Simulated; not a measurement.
Species: Hs+. Configuration: [Rn] 5f14 6d5 7s1 7f1 (not the ground configuration).

Calculated with a radial shooting solver on a logarithmic mesh with Libxc functionals: scalar-relativistic Kohn-Sham, PBE, spin-polarised, spherical densities, finite nucleus; open shells are filled with parallel spins first (spin-orbit coupling, left out, can overturn this in heavy ions); Fermi nuclear charge, rms radius 5.97 fm (estimated from 0.836 A^(1/3) + 0.57 fm).

Energy parts (eV):
| part | energy |
|---|---|
| total | -1157147.23 |
| kinetic | 1486129.43 |
| electron-nucleus | -3041552.14 |
| Hartree | 415582.63 |
| exchange-correlation | -17307.14 |

Orbitals (lengths in bohr, moments of r in powers of bohr; <r^-3> diverges for s and p1/2):
orbital  occ.  eigenvalue (eV)   <r^-3>
1s up       1        -174141.2        -
1s down     1        -174141.2        -
2s up       1        -34833.40        -
2s down     1        -34833.25        -
2p up       3        -26844.47    97440
2p down     3        -26844.33    97440
3s up       1        -9246.142        -
3s down     1        -9246.086        -
3p up       3        -7102.037    25240
3p down     3        -7101.981    25240
3d up       5        -5695.532     2337
3d down     5        -5695.428     2337
4s up       1        -2591.800        -
4s down     1        -2591.674        -
4p up       3        -1896.779     7201
4p down     3        -1896.664     7201
4d up       5        -1360.969    625.6
4d down     5        -1360.831    625.6
4f up       7        -848.2384    146.4
4f down     7        -848.1079    146.4
5s up       1        -654.3947        -
5s down     1        -654.0937        -
5p up       3        -425.9553     1990
5p down     3        -425.6939     1989
5d up       5        -234.7556    149.9
5d down     5        -234.4926    149.9
5f up       7         -59.6083    23.27
5f down     7         -58.9661    23.55
6s up       1        -121.5606        -
6s down     1        -120.2232        -
6p up       3         -64.4883    349.8
6p down     3         -61.8524    364.7
6d up       5         -21.6440    14.20
6d down     0         -17.7998    14.75
7s up       1         -22.3248        -
7s down     0         -18.5775        -
7f up       1          -2.0038  0.05049

The highest occupied level is 7f up at -2.004 eV. The configuration is held as typed, so some empty levels lie below it. The electron density at the nucleus is 2.821e+07 e/bohr^3 (large components only). Summed over all electrons, <r^2> = 255.6 bohr^2, which gives a Langevin (diamagnetic) susceptibility term of -202 x 10^-6 cm^3/mol.

Run time: the calculation behind this took 0.58 s on one thread (processor not recorded).
